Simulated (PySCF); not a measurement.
Isomers of C6H13PS, from PBE0-D3(BJ)/def2-SVP geometry optimisation, gas phase in PySCF. One conformer each, no zero-point energy, no frequencies.

Question: Which isomer lies lowest at this level?
A. `[CH3:1][C@@H:2]1[CH2:3][CH2:4][CH2:5][CH2:6][P@H:7]1=[S:8]` with C1–C2–C3–C4 177°, C2–C3–C4–C5 63°, C3–C4–C5–C6 -61°, C4–C5–C6–P7 56°: A = 2085, B = 1161, C = 798.4 MHz, dipole 4.90 D
B. `[CH3:1][S:2][CH2:3][PH:4][CH:5]1[CH2:6][CH2:7][CH2:8]1` with C1–S2–C3–P4 70°, S2–C3–P4–C5 73°, C3–P4–C5–C6 58°, P4–C5–C6–C7 141°, C5–C6–C7–C8 -18°, C6–C7–C8–C5 18°, P4–C5–C8–C7 -145°: A = 2953, B = 704.7, C = 657.9 MHz, dipole 0.66 D
C. `[CH2:1]=[CH:2][P@H:3](=[S:4])[C:5]([CH3:6])([CH3:7])[CH3:8]` with C1–C2–P3–S4 6°: A = 1784, B = 1213, C = 906.8 MHz, dipole 4.25 D
D. `[CH2:1]=[CH:2][P@@:3]([CH3:4])(=[S:5])[CH:6]([CH3:7])[CH3:8]` with C1–C2–P3–C4 -126°, C2–P3–C6–C7 -64°: A = 1605, B = 1173, C = 1083 MHz, dipole 4.35 D

Answer: A. That is `C[C@@H]1CCCC[P@H]1=S`, 18.2 kcal/mol below the next.

| SMILES | mapped SMILES | E (Eh) | relative (kcal/mol) | relative (kJ/mol) | dipole (D) |
| --- | --- | --- | --- | --- | --- |
| C[C@@H]1CCCC[P@H]1=S | [CH3:1][C@@H:2]1[CH2:3][CH2:4][CH2:5][CH2:6][P@H:7]1=[S:8] | -975.11746 | 0.0 | 0.0 | 4.90 |
| C=C[P@@](C)(=S)C(C)C | [CH2:1]=[CH:2][P@@:3]([CH3:4])(=[S:5])[CH:6]([CH3:7])[CH3:8] | -975.08853 | 18.2 | 75.9 | 4.35 |
| C=C[P@H](=S)C(C)(C)C | [CH2:1]=[CH:2][P@H:3](=[S:4])[C:5]([CH3:6])([CH3:7])[CH3:8] | -975.07489 | 26.7 | 111.8 | 4.25 |
| CSCPC1CCC1 | [CH3:1][S:2][CH2:3][PH:4][CH:5]1[CH2:6][CH2:7][CH2:8]1 | -975.03842 | 49.6 | 207.5 | 0.66 |

As drawn, the highest has a four-membered ring, which the lowest lacks.

Time and hardware: 4 timed runs behind this (PBE0-D3(BJ)/def2-SVP geometry optimisation; inputs of 21 atoms) took 74 s to 3.3 min of wall time each, on one thread of various Arm Neoverse and Intel Xeon processors. The hosts were shared with other jobs, which can slow a run.
